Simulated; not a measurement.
The numbers below are computed, except where a source is named.
Correlation energies from several functionals, in hartree. Species: Ac3+ [Rn]; N3+ [He] 2s2; Rb [Kr] 5s1; Sr+ [Kr] 5s1; Bh [Rn] 5f14 6d5 7s2. Level of theory: non-relativistic Kohn-Sham, PBE, spin-polarised, spherical densities, point nucleus (a radial shooting solver on a logarithmic mesh with Libxc functionals). Every spin shell is full or empty, so the densities are truly spherical. Functionals are evaluated on that one density, not self-consistently.

functional,Ac3+,N3+,Rb,Sr+,Bh
PW92,-9.1867,-0.29214,-3.3448,-3.4029,-11.543
VWN5,-9.2230,-0.29344,-3.3598,-3.4182,-11.588
Wigner,-4.6735,-0.20357,-1.9277,-1.9392,-5.7123
PBEsol,-6.0658,-0.12193,-2.0551,-2.0856,-7.7625
AM05,-8.6727,-0.25631,-3.0923,-3.1478,-10.947
OP (B88),-4.6595,-0.12857,-1.7203,-1.7459,-5.8187
TPSS,-5.4239,-0.10062,-1.8008,-1.8270,-6.9725
SCAN,-5.4476,-0.099984,-1.7982,-1.8265,-7.0509
r2SCAN,-5.4690,-0.10031,-1.8132,-1.8421,-7.0528
B95,-6.7839,-0.12505,-2.1632,-2.2082,-8.7275

Run times: 5 timed runs behind this took 0.13 to 0.52 s of wall time each (median 0.3 s), on one thread (processor not recorded).
